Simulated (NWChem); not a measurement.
```csv
,SMILES,formula,geometry optimised at
A,C=C=CB(F)F,C3H3BF2,PBE-D3(BJ)/def2-SVP
B,[Cl][Sr][Br],SrBrCl,PBE0/def2-SVP
C,[Be]([Cl])[O]C,CH3BeClO,B3LYP/6-31G* (spherical d)
D,F[SiH](Br)F,SiHBrF2,B3LYP/6-31G* (spherical d)
```

### Question
Rank by dipole moment, lowest first, as NWChem gives it at RPBE/def2-SVP; def2 core potentials past Kr. Flexible species stand in one conformer each, which need not be the lowest.

### Answer
D (1.08 D), A (1.98 D), C (2.58 D), B (3.44 D)
